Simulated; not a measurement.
Reaction (formal exchange of groups at a Zn–O bond): `CC(C)(C)[O][Zn][F]` + `CC(C)S` → `C[CH](S)[Zn][F]` + `COC(C)(C)C`

Computed with an electronic-structure code on PBE0-D4/def2-TZVP structures; ΔE is electronic, products minus reactants. CBS: MP2 limit from def2 TZ/QZ plus the TZ coupled-cluster correction, frozen cores. Scalar relativity is left out up to krypton. Each species was taken in one conformer, which may not be the lowest.

| species | CCSD(T)/CBS(def2) energy (Eh) |
| --- | --- |
| `CC(C)(C)[O][Zn][F]` | -2111.03649 |
| `CC(C)S` | -516.75483 |
| `C[CH](S)[Zn][F]` | -2355.09019 |
| `COC(C)(C)C` | -272.65819 |

(1) Work out ΔE.

Largest T1 diagnostic among the species: 0.015.

Results:

(1) ΔE = (-2355.09019) + (-272.65819) − (-2111.03649) − (-516.75483) = 0.04294 Eh = +1.17 eV.

From PBE to PBE0 (25 % exact exchange), in def2-TZVPP and without D4, ΔE moves by +0.05 eV. In def2-TZVPP, CCSD(T) changes the Hartree–Fock value by −0.07 eV (the triples alone add −0.01 eV) and MP2 changes it by −0.04 eV.

Wall times of runs on species here: PBE0-D4/def2-TZVP vibrational analysis (2 runs), 93 s to 4.9 min each. They ran on 2 to 4 threads (processor not recorded), plus one NVIDIA H100 GPU for one of the runs. Some shared GPUs; development build.
